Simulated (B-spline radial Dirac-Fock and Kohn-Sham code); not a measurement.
## 5p3/2 photoionisation of Th⁴⁺ near threshold

System: Th⁴⁺ in the configuration 1s2 2s2 2p6 3s2 3p6 3d10 4s2 4p6 4d10 4f14 5s2 5p6 5d10 6s2 6p6. The computed 5p3/2 threshold is 233.1 eV; without correlation, outer thresholds are uncertain by 1 to 2 eV.

Method: independent-particle photoionisation in a Dirac-Hartree-Slater potential with a Latter tail, all multipoles, thresholds from Dirac-Fock ΔSCF. Computed with a radial atomic solver. Interchannel coupling and autoionising resonances are not included, so magnitudes near threshold are approximate.

Task: How do σ and β run from threshold to 400 eV kinetic energy?

Result: The cross section shows no minimum in this range. It is largest at the lowest energy, 0.308 Mb. β ranges from -0.59 (at 21.9 eV) to 0.65.

| kinetic energy (eV) | σ (Mb) | β |
| --- | --- | --- |
| 1.5 | 0.308 | -0.55 |
| 1.9 | 0.307 | -0.55 |
| 2.3 | 0.306 | -0.55 |
| 2.9 | 0.305 | -0.56 |
| 3.7 | 0.303 | -0.56 |
| 4.6 | 0.301 | -0.56 |
| 5.7 | 0.299 | -0.57 |
| 7.2 | 0.296 | -0.57 |
| 9.0 | 0.292 | -0.58 |
| 11.2 | 0.288 | -0.58 |
| 14.0 | 0.282 | -0.59 |
| 17.5 | 0.277 | -0.59 |
| 21.9 | 0.270 | -0.59 |
| 27.4 | 0.261 | -0.59 |
| 34.2 | 0.251 | -0.58 |
| 42.8 | 0.241 | -0.56 |
| 53.5 | 0.229 | -0.53 |
| 66.9 | 0.217 | -0.47 |
| 83.7 | 0.204 | -0.39 |
| 104.7 | 0.190 | -0.29 |
| 130.9 | 0.176 | -0.17 |
| 163.6 | 0.160 | -0.03 |
| 204.6 | 0.144 | 0.13 |
| 255.8 | 0.128 | 0.31 |
| 319.9 | 0.111 | 0.48 |
| 400.0 | 0.0946 | 0.65 |
